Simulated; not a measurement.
Compare A (`C=N[SiH](N)[SiH3]`) with its isomer B (`C=N[SiH2]N[SiH3]`).

Calculated with an electronic-structure code (gas phase, PBE0-D4/def2-TZVP geometries, no zero-point term in ΔE). CBS: MP2 limit from def2 TZ/QZ plus the TZ coupled-cluster correction, frozen cores. DFT in def2-TZVPP. B3LYP here is the variant with VWN-RPA as its local correlation; programs differ in this. Each species was taken in one conformer, which may not be the lowest.

Task: Which is lower in electronic energy at CCSD(T)/CBS, and by how much? (Best estimate.)

Result: The calculation gave: B, by 59.7 kJ/mol.

Task: Give E(B) − E(A) in kJ/mol with r2SCAN-D4, PBE-D4, MP2/def2-TZVPP, B3LYP-D4, HF/def2-TZVPP, B2PLYP, PBE0-D4. (An estimate is asked.)

Result: the program gave: r2SCAN-D4 -51.7, PBE-D4 -37.2, MP2/def2-TZVPP -66.9, B3LYP-D4 -56.0, HF/def2-TZVPP -76.4, B2PLYP -61.0, PBE0-D4 -44.6. None reverses the order clearly.

Largest T1 diagnostic: 0.013.

From PBE to PBE0 (25 % exact exchange), in def2-TZVPP and without D4, E(B) − E(A) moves by −7.5 kJ/mol. In def2-TZVPP, CCSD(T) changes the Hartree–Fock value by +16.5 kJ/mol (the triples alone add +2.3 kJ/mol) and MP2 changes it by +9.5 kJ/mol.

Wall times of runs on species here (13 atoms): PBE-D4/def2-TZVPP single point (2 runs), 3.2 to 3.3 s each; PBE0-D4/def2-TZVP vibrational analysis, 3.5 min. They ran on 4 threads of Arm Neoverse V1 or Intel Xeon Platinum 8175M. The hosts were shared, so the times are rough. The program was a development build.
